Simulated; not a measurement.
Dispersion coefficients C6 (hartree bohr^6) between ground-configuration atoms and ions, from the Casimir-Polder integral (3/pi) of alpha_A(iw) alpha_B(iw). Calculated with a radial shooting solver on a logarithmic mesh with Libxc functionals: non-relativistic Kohn-Sham, PBE, spin-polarised, spherical densities, point nucleus. Response by self-consistent Sternheimer equations with the Hartree and adiabatic LDA kernel.

| C6 | He | Li+ | Be2+ | B3+ | C4+ | N5+ | O6+ | F7+ | Ne8+ |
|---|---|---|---|---|---|---|---|---|---|
| He | 1.744 |  |  |  |  |  |  |  |  |
| Li+ | 0.3456 | 0.08671 |  |  |  |  |  |  |  |
| Be2+ | 0.1070 | 0.03073 | 0.01206 |  |  |  |  |  |  |
| B3+ | 0.04275 | 0.01328 | 0.005596 | 0.002750 |  |  |  |  |  |
| C4+ | 0.02015 | 0.006574 | 0.002910 | 0.001495 | 0.0008432 |  |  |  |  |
| N5+ | 0.01066 | 0.003593 | 0.001647 | 0.0008749 | 0.0005081 | 0.0003136 |  |  |  |
| O6+ | 0.006148 | 0.002117 | 0.0009951 | 0.0005418 | 0.0003218 | 0.0002024 | 0.0001328 |  |  |
| F7+ | 0.003784 | 0.001323 | 0.0006330 | 0.0003510 | 0.0002121 | 0.0001355 | 0.00009018 | 0.00006209 |  |
| Ne8+ | 0.002452 | 0.0008665 | 0.0004202 | 0.0002364 | 0.0001448 | 0.00009379 | 0.00006323 | 0.00004413 | 0.00003181 |

Static polarisabilities (bohr^3): He ([He]) 1.593, Li+ ([He]) 0.2085, Be2+ ([He]) 0.05530, B3+ ([He]) 0.02052, C4+ ([He]) 0.009289, N5+ ([He]) 0.004798, O6+ ([He]) 0.002722, F7+ ([He]) 0.001658, Ne8+ ([He]) 0.001066. The combination rule 2 Ca Cb / ((alpha_b/alpha_a) Ca + (alpha_a/alpha_b) Cb) gives 0.00009019 for O6+-F7+, against 0.00009018 from the integral.

Cost: 9 timed runs behind this needed 0.17 to 0.19 s of wall time each (median 0.18 s), on one thread (processor not recorded).
